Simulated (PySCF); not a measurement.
**Dipole response of Po²⁺ (polonium, charge +2)**

[Xe] 4f14 5d10 6s2 6p2, high-spin 3P determinant. Calculation: PySCF 2.14, in aug-cc-pwCVTZ-PP with ECP60MDF (8s7p6d4f1g, 96 functions); a scalar-relativistic core potential. Coupled (time-dependent) response in atomic units; α is the mean over directions.

```
method  mean α (bohr³)         α xx, yy, zz  C₆ (like pair)  S(−4)
  TPSS           16.55  15.18, 17.23, 17.23           132.0  56.96
  PW91           16.44  15.03, 17.15, 17.15           129.8  57.49
```

S(−4) is the Cauchy moment in α(ω) = α(0) + S(−4) ω² + …

Spin-orbit coupling is absent.

α(iu) at TPSS:

| u (hartree) | α(iu) (bohr³) |
| --- | --- |
| 0 | 16.55 |
| 0.0500 | 16.41 |
| 0.100 | 16.00 |
| 0.200 | 14.60 |
| 0.300 | 12.84 |
| 0.500 | 9.571 |
| 0.750 | 6.794 |
| 1.00 | 5.112 |
| 1.50 | 3.308 |
| 2.00 | 2.376 |
| 3.00 | 1.421 |
| 5.00 | 0.6693 |

A single London oscillator, α(iu) = α/(1 + u²/ω²), gives C₆ = (3/4) ω α². Matching the computed C₆ needs ω = 4 × 132.0 / (3 × 16.55²) = 0.643 hartree.

For an ion, C₆ is the dispersion term alone; charge-induced terms of lower order in 1/R come first.

The components differ because the open shell of this determinant is not spherical; for a pure term their mean is the scalar polarisability.

Energies and moments cover only the electrons outside the core potential. Spin-orbit coupling is strong in this species (close to jj coupling), so the high-spin LS determinant is a model state, not a physical level.
